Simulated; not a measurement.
```yaml
crystal:
  periodic: [false, false, false]
  atoms:
    - {symbol: C, position_ang: [6.150514, -1.069627, 2.493771]}
    - {symbol: C, position_ang: [5.542042, 0.100310, 1.722846]}
    - {symbol: C, position_ang: [5.572870, -0.072569, 0.206488]}
    - {symbol: Cl, position_ang: [4.575127, -1.557812, -0.261932]}
    - {symbol: C, position_ang: [5.201415, 1.143001, -0.651350]}
    - {symbol: C, position_ang: [3.878059, 1.896259, -0.473670]}
    - {symbol: Cl, position_ang: [3.851228, 2.835577, 1.095595]}
    - {symbol: C, position_ang: [2.578079, 1.098699, -0.576713]}
    - {symbol: C, position_ang: [2.376535, 0.405073, -1.923166]}
    - {symbol: Cl, position_ang: [2.394598, 1.634312, -3.278876]}
    - {symbol: C, position_ang: [1.136272, -0.494759, -1.980654]}
    - {symbol: C, position_ang: [-0.147674, -0.032467, -1.289054]}
    - {symbol: Cl, position_ang: [-0.701053, 1.567824, -1.974316]}
    - {symbol: C, position_ang: [-1.236673, -1.106155, -1.383676]}
    - {symbol: C, position_ang: [-2.452877, -0.918480, -0.465480]}
    - {symbol: Cl, position_ang: [-3.121226, -2.587739, -0.088612]}
    - {symbol: C, position_ang: [-3.550713, -0.023104, -1.035126]}
    - {symbol: C, position_ang: [-4.593085, 0.530775, -0.061496]}
    - {symbol: Cl, position_ang: [-3.734774, 1.491634, 1.249710]}
    - {symbol: C, position_ang: [-5.547818, -0.467681, 0.586239]}
    - {symbol: C, position_ang: [-6.687824, 0.163354, 1.379642]}
    - {symbol: C, position_ang: [-7.578598, -0.859257, 2.067816]}
    - {symbol: Cl, position_ang: [-7.715298, 1.197395, 0.264880]}
    - {symbol: H, position_ang: [7.207082, -1.243735, 2.199991]}
    - {symbol: H, position_ang: [5.590245, -2.006151, 2.301374]}
    - {symbol: H, position_ang: [6.132357, -0.876990, 3.584639]}
    - {symbol: H, position_ang: [4.502204, 0.294679, 2.055284]}
    - {symbol: H, position_ang: [6.096812, 1.038374, 1.944412]}
    - {symbol: H, position_ang: [6.595102, -0.377153, -0.099265]}
    - {symbol: H, position_ang: [5.261314, 0.844428, -1.720448]}
    - {symbol: H, position_ang: [6.018015, 1.883563, -0.508486]}
    - {symbol: H, position_ang: [3.852734, 2.684361, -1.251207]}
    - {symbol: H, position_ang: [1.736300, 1.797009, -0.395255]}
    - {symbol: H, position_ang: [2.548995, 0.318669, 0.213060]}
    - {symbol: H, position_ang: [3.247412, -0.238967, -2.145038]}
    - {symbol: H, position_ang: [0.923748, -0.750035, -3.039207]}
    - {symbol: H, position_ang: [1.429346, -1.444693, -1.478760]}
    - {symbol: H, position_ang: [0.053438, 0.187045, -0.220695]}
    - {symbol: H, position_ang: [-0.749487, -2.058371, -1.088791]}
    - {symbol: H, position_ang: [-1.559395, -1.232476, -2.438966]}
    - {symbol: H, position_ang: [-2.126408, -0.519828, 0.517217]}
    - {symbol: H, position_ang: [-3.039918, 0.843512, -1.502270]}
    - {symbol: H, position_ang: [-4.078641, -0.562828, -1.852159]}
    - {symbol: H, position_ang: [-5.197467, 1.290881, -0.596547]}
    - {symbol: H, position_ang: [-5.973008, -1.109258, -0.216739]}
    - {symbol: H, position_ang: [-4.986004, -1.146295, 1.261757]}
    - {symbol: H, position_ang: [-6.270732, 0.883342, 2.112591]}
    - {symbol: H, position_ang: [-8.022596, -1.559041, 1.330553]}
    - {symbol: H, position_ang: [-8.401249, -0.363918, 2.618012]}
    - {symbol: H, position_ang: [-6.979291, -1.450700, 2.792110]}
basis:
  gaussian: {orbitals: cc-pVDZ, fitting: {mean_field: def2-universal-jkfit}}
hamiltonian: {xc: {name: HF}}
correlation: {active_space: {window: {electrons: 2, orbitals: 1}}}
scf: {omitted_lower_state_checks: [starts]}
output: {forces: true}
```

```sh
$ dft run in.yaml --threads 2 --pin off --events-out ev --progress --plain --max-ram 32768MiB --backend cuda --devices 0, --max-vram 18GiB
```

Shortened log:

```
Functional definition: HF
2582 factors; integrals over basis functions are off by at most 2.5e-1 eV
mean field evaluation 1: about -104432.5812 eV, gradient 5.4e1 eV
mean field evaluation 2: about -104441.6236 eV, gradient 1.8e1 eV
mean field evaluation 4: about -104442.6304 eV, gradient 1.3e0 eV
mean field evaluation 8: about -104442.6381 eV, gradient 2.0e-6 eV
mean field -104442.63807342 eV, -3838.1961554353 hartree, gradient 2.0e-6 eV, S^2 0.000000; 0 other end points of the search recorded, 0 dependent functions left out
reference -104442.63807342 eV, -3838.1961554353 hartree; 121, 121 occupied and 364, 364 virtual orbitals, 2582 factors
state -104442.63807342 eV, -3838.1961554353 hartree
Total energy: -104442.63807342 eV, -3838.1961554353 hartree
Atom 0 force     0.173260    -0.486516     0.200504 eV/Å
Atom 1 force    -0.338976     0.630284     0.311086 eV/Å
Atom 2 force     0.687709    -0.278091    -0.115588 eV/Å
Atom 3 force     0.189703     0.049925     0.042025 eV/Å
Atom 4 force     0.489448     0.256316    -0.487312 eV/Å
Atom 5 force    -0.073884     0.473231    -0.560147 eV/Å
Atom 6 force    -0.041066     0.009963    -0.185491 eV/Å
Atom 7 force    -0.517726     0.037690     0.569702 eV/Å
Atom 8 force     0.596683    -0.372407    -0.133894 eV/Å
Atom 9 force     0.050123    -0.164469     0.017688 eV/Å
Atom 10 force    -0.006247    -0.659922    -0.368603 eV/Å
Atom 11 force     0.098333     0.254691     0.693439 eV/Å
Atom 12 force     0.039057    -0.162691     0.050475 eV/Å
Atom 13 force     0.123114    -0.680448    -0.457631 eV/Å
Atom 14 force     0.222274     0.352865     0.735662 eV/Å
Atom 15 force     0.142629     0.092351    -0.102107 eV/Å
Atom 16 force     0.057677     0.191971    -0.784972 eV/Å
Atom 17 force    -0.481982     0.534870    -0.280438 eV/Å
Atom 18 force    -0.073724     0.000833    -0.109113 eV/Å
Atom 19 force     0.088748    -0.800012    -0.045314 eV/Å
Atom 20 force     0.362661     0.509054     0.473512 eV/Å
Atom 21 force    -0.335296    -0.396426     0.192809 eV/Å
Atom 22 force    -0.015231    -0.111312     0.130333 eV/Å
Atom 23 force    -0.548520     0.118028     0.150090 eV/Å
Atom 24 force     0.342077     0.533124     0.178226 eV/Å
Atom 25 force    -0.007960    -0.048282    -0.589494 eV/Å
Atom 26 force     0.656565    -0.244631    -0.153065 eV/Å
Atom 27 force    -0.242492    -0.592183    -0.117753 eV/Å
Atom 28 force    -0.705163     0.220034     0.171788 eV/Å
Atom 29 force    -0.039062     0.155483     0.661866 eV/Å
Atom 30 force    -0.468304    -0.448603    -0.049766 eV/Å
Atom 31 force     0.108019    -0.508161     0.659678 eV/Å
Atom 32 force     0.593519    -0.431123    -0.093441 eV/Å
Atom 33 force    -0.027221     0.514861    -0.491687 eV/Å
Atom 34 force    -0.741165     0.525483     0.037232 eV/Å
Atom 35 force     0.125781     0.167190     0.645665 eV/Å
Atom 36 force    -0.169973     0.573690    -0.277042 eV/Å
Atom 37 force    -0.155406    -0.143945    -0.748307 eV/Å
Atom 38 force    -0.268599     0.611380    -0.188450 eV/Å
Atom 39 force     0.160184     0.093031     0.618211 eV/Å
Atom 40 force    -0.193890    -0.431089    -0.727905 eV/Å
Atom 41 force    -0.504790    -0.636238     0.371395 eV/Å
Atom 42 force     0.264687     0.333331     0.512519 eV/Å
Atom 43 force     0.592550    -0.543639     0.350922 eV/Å
Atom 44 force     0.253600     0.421105     0.452620 eV/Å
Atom 45 force    -0.450051     0.510724    -0.362848 eV/Å
Atom 46 force    -0.428528    -0.528440    -0.497268 eV/Å
Atom 47 force     0.246796     0.403817     0.422239 eV/Å
Atom 48 force     0.475821    -0.263782    -0.314076 eV/Å
Atom 49 force    -0.305764     0.357085    -0.407973 eV/Å
Dipole moment:     0.696677    -0.656827     0.116156 e Å
Checks for a lower state left out: starts
```

It took 13 s on 2 threads of AMD EPYC 7R13 on a shared host and a share (18 GiB) of an NVIDIA H100 80GB HBM3, peak host memory 3 GiB.
